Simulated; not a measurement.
Species: Pu. Configuration: [Rn] 5f6 6d1 7s1 (not the ground configuration).

Calculated with a radial shooting solver on a logarithmic mesh with Libxc functionals: scalar-relativistic Kohn-Sham, r2SCAN, spin-polarised, spherical densities, finite nucleus; open shells are filled with parallel spins first (spin-orbit coupling, left out, can overturn this in heavy ions); meta-GGA in the generalised Kohn-Sham scheme; Fermi nuclear charge, rms radius 5.8948 fm.

Energy parts (hartree):
| part | energy |
|---|---|
| total | -29552.7923 |
| kinetic | 35025.2678 |
| electron-nucleus | -75065.1917 |
| Hartree | 10978.4111 |
| exchange-correlation | -491.2795 |

Orbitals (lengths in bohr, moments of r in powers of bohr; r(90%) holds 90 % of the orbital's charge):
| orbital | occ. | eigenvalue (hartree) | <1/r> | r(90%) | <r^4> | <r^2> |
|---|---|---|---|---|---|---|
| 1s down | 1 | -4494.769 | 127.4 | 0.0245 | 1.748e-07 | 0.0002464 |
| 1s up | 1 | -4494.769 | 127.4 | 0.0245 | 1.748e-07 | 0.0002464 |
| 2s up | 1 | -848.6886 | 30.08 | 0.0868 | 0.00002367 | 0.003668 |
| 2s down | 1 | -848.6885 | 30.08 | 0.0868 | 0.00002367 | 0.003668 |
| 2p up | 3 | -700.0518 | 24.83 | 0.0851 | 0.00002202 | 0.003317 |
| 2p down | 3 | -700.0515 | 24.83 | 0.0851 | 0.00002202 | 0.003317 |
| 3s up | 1 | -216.2676 | 11.08 | 0.210 | 0.0008321 | 0.02347 |
| 3s down | 1 | -216.2378 | 11.08 | 0.210 | 0.0008319 | 0.02347 |
| 3p up | 3 | -175.0759 | 9.606 | 0.221 | 0.001009 | 0.02538 |
| 3p down | 3 | -175.0448 | 9.607 | 0.221 | 0.001009 | 0.02538 |
| 3d up | 5 | -140.3204 | 8.880 | 0.208 | 0.0007833 | 0.02120 |
| 3d down | 5 | -140.2967 | 8.880 | 0.208 | 0.0007830 | 0.02120 |
| 4s up | 1 | -56.03745 | 4.836 | 0.442 | 0.01660 | 0.1078 |
| 4s down | 1 | -56.02280 | 4.835 | 0.442 | 0.01661 | 0.1078 |
| 4p up | 3 | -42.54305 | 4.240 | 0.481 | 0.02324 | 0.1263 |
| 4p down | 3 | -42.53340 | 4.238 | 0.481 | 0.02324 | 0.1264 |
| 4d up | 5 | -29.27058 | 3.827 | 0.511 | 0.02911 | 0.1377 |
| 4d down | 5 | -29.25872 | 3.826 | 0.511 | 0.02909 | 0.1377 |
| 4f up | 7 | -15.38137 | 3.482 | 0.526 | 0.03256 | 0.1355 |
| 4f down | 7 | -15.35630 | 3.482 | 0.526 | 0.03243 | 0.1354 |
| 5s up | 1 | -12.53301 | 2.180 | 0.906 | 0.2977 | 0.4612 |
| 5s down | 1 | -12.44583 | 2.191 | 0.902 | 0.2933 | 0.4579 |
| 5p up | 3 | -8.35011 | 1.879 | 1.03 | 0.4915 | 0.5869 |
| 5p down | 3 | -8.22637 | 1.890 | 1.02 | 0.4834 | 0.5819 |
| 5d up | 5 | -3.98748 | 1.566 | 1.23 | 0.9982 | 0.8120 |
| 5d down | 5 | -3.83002 | 1.576 | 1.23 | 0.9887 | 0.8058 |
| 6s up | 1 | -1.85298 | 0.9310 | 2.02 | 7.365 | 2.256 |
| 6s down | 1 | -1.70806 | 0.9144 | 2.06 | 7.899 | 2.327 |
| 6p up | 3 | -0.85527 | 0.7287 | 2.58 | 19.53 | 3.564 |
| 6p down | 3 | -0.74424 | 0.7142 | 2.62 | 20.50 | 3.661 |
| 7s up | 1 | -0.15177 | 0.3008 | 6.08 | 584.1 | 19.37 |
| 5f up | 6 | -0.08425 | 0.9696 | 2.36 | 21.36 | 2.636 |
| 6d up | 1 | -0.05064 | 0.3637 | 6.05 | 619.0 | 16.68 |

The highest occupied level is 6d up at -1.378 eV. Summed over all electrons, <r^2> = 95.33 bohr^2, which gives a Langevin (diamagnetic) susceptibility term of -75.5 x 10^-6 cm^3/mol. Spin moment in Bohr magnetons: 8. The electron density at the nucleus is 8.022e+06 e/bohr^3 (large components only). The density falls to 0.001 e/bohr^3 at r = 5.07 bohr. The spin density at the nucleus is 139.0 e/bohr^3 (1s 0.8, 2s -1.1, 3s -22.0, 4s 28.9, 5s -97.1, 6s 77.4, 7s 152.0).

Run time: the run behind this took 0.43 s (wall time) on one thread (processor not recorded).
